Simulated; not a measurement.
Reactions of `B[NH][AlH][Cl]`.

Gas-phase electronic energies from the program, PBE0-D4/def2-TZVP geometries. CBS: MP2 limit from def2 TZ/QZ plus the TZ coupled-cluster correction, frozen cores. This one scheme is used for every species. DFT in def2-TZVPP. def2 core potentials past Kr. For Sn outer-core shells are correlated without core-valence functions, which leaves a few kJ/mol of doubt a bond. One conformer a species, not always the lowest. Close contacts that the SMILES don't draw, and that count in the energies: H···Al 1.99 Å in `B[NH][AlH][Cl]`; Cl···Al 2.51 Å in `F[SiH]([AlH2])[AlH][Cl]`.

```csv
reaction,HF/CBS(def2) (eV),PBE-D4 (eV),CCSD/CBS(def2) (eV),CCSD(T)/CBS(def2) (eV)
`B[NH][AlH][Cl]` + `N=C(F)S` → `B/N=C(/F)S` + `[NH2][AlH][Cl]`,-0.04,0.03,0.09,0.11
`B[NH][AlH][Cl]` + `CCF` → `B[NH][AlH2]` + `FCCCl`,2.26,2.36,2.39,2.39
`B[NH][AlH][Cl]` + `C[O][SnH]([Cl])[O]C` → `B[NH][AlH][O]C` + `C[O][SnH]([Cl])[Cl]`,-0.45,-0.36,-0.34,-0.32
`B[NH][AlH][Cl]` + CH₃OH → `O[CH2][AlH][Cl]` + `BN`,0.99,0.88,1.00,1.01
`B[NH][AlH][Cl]` + `C=CNC` → `BN(C)C=C` + `[NH2][AlH][Cl]`,-0.45,-0.31,-0.43,-0.43
`B[NH][AlH][Cl]` + `[OH][Al]([F])[O][SiH3]` → `B[O][Al]([OH])[F]` + `[SiH3][NH][AlH][Cl]`,0.24,0.43,0.39,0.42
`B[NH][AlH][Cl]` + `CC[SiH](F)[AlH2]` → `F[SiH]([AlH2])[AlH][Cl]` + `BNCC`,1.30,0.86,1.19,1.16
`B[NH][AlH][Cl]` + `NCS` → `BNCS` + `[NH2][AlH][Cl]`,-0.50,-0.37,-0.40,-0.38
`B[NH][AlH][Cl]` + `O[Si](O)(O)O` → `BO[Si](O)(O)O` + `[NH2][AlH][Cl]`,-0.37,0.01,-0.11,-0.07
`B[NH][AlH][Cl]` + `N[SiH3]` → `[SiH3][NH][AlH][Cl]` + `BN`,-0.47,-0.31,-0.35,-0.34
```

Largest T1 diagnostic: 0.015, for `B/N=C(/F)S`.

Wall-clock times of runs on species here (6 to 13 atoms): PBE-D4/def2-TZVPP single point (26 runs), 0.65 to 4.8 s each on 2 to 4 threads, plus one NVIDIA H100 GPU for one of the runs; PBE0-D4/def2-TZVP vibrational analysis (22 runs), 9 s to 4.1 min each on 2 to 4 threads. They ran on various AMD EPYC, Arm Neoverse and Intel Xeon processors (where recorded). Some hosts and some GPUs were shared with other jobs. The program was a development build.
